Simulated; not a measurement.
C$_{3}$H$_{11}$AlO, charge -1, doublet, at the geometry of the source list (a state made from the parent by changing its charge; the spin is typed, not shown lowest) (a gas-phase anion, which may not be bound at this level). Base run: CAM-B3LYP/def2-SV(P) run with an electronic-structure code.

Here is a job for the program.
Input:
```yaml
crystal:
  periodic: [false, false, false]
  atoms:
    - {symbol: Al, position_ang: [0.10960000, -0.11830000, -0.09920000]}
    - {symbol: C, position_ang: [1.11410000, 1.39920000, -0.95560000]}
    - {symbol: H, position_ang: [1.80290000, 1.01080000, -1.71340000]}
    - {symbol: H, position_ang: [1.74210000, 1.95750000, -0.25210000]}
    - {symbol: H, position_ang: [0.49810000, 2.14440000, -1.47530000]}
    - {symbol: C, position_ang: [1.07960000, -1.12560000, 1.33950000]}
    - {symbol: H, position_ang: [1.43320000, -0.50290000, 2.17090000]}
    - {symbol: H, position_ang: [1.97280000, -1.62070000, 0.94490000]}
    - {symbol: H, position_ang: [0.47390000, -1.92070000, 1.78840000]}
    - {symbol: C, position_ang: [-1.33550000, -1.05110000, -1.13940000]}
    - {symbol: H, position_ang: [-1.96270000, -0.38920000, -1.75070000]}
    - {symbol: H, position_ang: [-2.02020000, -1.64000000, -0.51910000]}
    - {symbol: H, position_ang: [-0.89510000, -1.76390000, -1.84420000]}
    - {symbol: O, position_ang: [-1.12560000, 0.94590000, 1.03830000]}
    - {symbol: H, position_ang: [-2.07790000, 0.97520000, 0.91980000]}
    - {symbol: H, position_ang: [-0.80930000, 1.69930000, 1.54730000]}
basis:
  gaussian:
    orbitals: def2-SV_P_.json
hamiltonian:
  xc: cam_b3lyp
total_charge: -1
magnetization: {spin_polarized: true, initial_magnetization: 1}
```
The basis file holds def2-SV(P) in the JSON format of the Basis Set Exchange.

Variants of this job, named by their change:

```json
[
 {"change": "base", "ΔE vs base (kcal/mol)": "0.000"},
 {"change": "lower_state_search = full", "ΔE vs base (kcal/mol)": "0.000"},
 {"change": "fitting.mean_field = def2-universal-JKFIT", "ΔE vs base (kcal/mol)": "-0.048"},
 {"change": "point_charge = charge:-1.0 position_ang:-5.0523, 2.368, -1.2701", "ΔE vs base (kcal/mol)": "55.99"},
 {"change": "point_charge = charge:1.0 position_ang:-3.3886, -2.3615, 3.9607", "ΔE vs base (kcal/mol)": "-61.69"},
 {"change": "point_charge = charge:0.5 position_ang:-2.741, -4.8658, -1.248", "ΔE vs base (kcal/mol)": "-29.25"},
 {"change": "final_grid = 6, 12, 29", "ΔE vs base (kcal/mol)": "0.000"},
 {"change": "fitting.mean_field = cc-pVTZ-JKFIT", "ΔE vs base (kcal/mol)": "-0.047"},
 {"change": "lower_state_search = off", "ΔE vs base (kcal/mol)": "0.000"},
 {"change": "accuracy = high", "ΔE vs base (kcal/mol)": "0.006"},
 {"change": "final_grid = 4, 8, 17", "ΔE vs base (kcal/mol)": "0.132"}
]
```

A gas-phase anion may not be bound at this level; its values then depend on the basis.
